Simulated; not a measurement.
Reactions of `CB(C)[SiH2]F`.

Isolated molecules relaxed with PBE0-D4/def2-TZVP; ΔE leaves out vibrations. CCSD(T)/CBS adds triple-zeta CCSD(T) − MP2 to the extrapolated MP2 energy (def2 sets, frozen cores). This one scheme is used for every species. DFT in def2-TZVPP. For Se outer-core shells are correlated without core-valence functions, which leaves a few kJ/mol of doubt a bond. Scalar relativity is left out up to krypton. One conformer a species, not always the lowest.

```tsv
reaction	PBE0-D4 (kJ/mol)
`CB(C)[SiH2]F` + silanol → `CB(C)O[SiH3]` + `F[SiH3]`	-150
`CB(C)[SiH2]F` + `BO` → `BO[SiH2]F` + `CBC`	-106
`CB(C)[SiH2]F` + SiH₄ → `CB(C)[SiH3]` + `F[SiH3]`	2
`CB(C)[SiH2]F` + `B[SeH]` → `B[Se][SiH2]F` + `CBC`	-73
`CB(C)[SiH2]F` + `N[SiH3]` → `CB(C)N[SiH3]` + `F[SiH3]`	-142
`CB(C)[SiH2]F` + `C=C=N` → `C=C=NB(C)C` + `F[SiH3]`	-135
```

Give the CCSD(T)/CBS values in the same order. (An estimate is asked.)

Computed: -161, -124, 0, -81, -152, -138 kJ/mol.

Largest T1 diagnostic: 0.015, for `C=C=N`.

Wall times of runs on species here (5 to 15 atoms): PBE0-D4/def2-TZVPP single point (15 runs), 0.45 to 6 s each; PBE0-D4/def2-TZVP vibrational analysis (13 runs), 7.5 s to 5.7 min each. They ran on 2 to 4 threads of various Arm Neoverse and Intel Xeon processors (where recorded). Some hosts were shared, and the program was a development build.
